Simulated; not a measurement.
System: HSiOBr, charge 0, singlet. HSiOBr (SMILES O[Si]Br).
B3LYP-D3(BJ)/def2-TZVP minimum from the program:
```
O
H 1 0.9646
Si 1 1.6521 2 116.13
Br 3 2.2794 1 98.99 2 -180.00
```

Wanted: atomisation energy (electronic, to ground-state atoms), in kcal/mol. Radicals and triplets start from unrestricted determinants; spin-orbit coupling is neglected. Correlated methods leave the cores frozen (noble-gas shells, and filled d and f shells in the p block). No relativity. CBS(X,Y): correlation extrapolated as X^-3, Hartree-Fock from the larger set. A bracket is a step between two methods taken in the basis named. Double hybrids freeze cores in their MP2 part. Where a partner has so few electrons that a lower coupled-cluster level is exact, that level stands in. Spin-orbit terms, left out, reach several kcal/mol for Br and I, and more for heavier atoms.

CCSD(T)/CBS(def2-TZVPP,def2-QZVPP) + [CCSDT(Q) - CCSD(T)]/def2-TZVPP gives 321.1 kcal/mol.

Problem. What does PBE/def2-TZVPD give here, and how do the other levels compare?

Solution. PBE gives 325.2 kcal/mol, 4.1 kcal/mol above it. Differences of the others: r2SCAN/def2-TZVPD -1.6; B3LYP/def2-TZVPD -7.7; PBE0/def2-TZVPD -7.2; wB97M-V/def2-TZVPD 0.4; B2PLYP/def2-TZVPD -7.3; CCSD(T)/CBS(def2-TZVPP,def2-QZVPP) -0.1 kcal/mol.
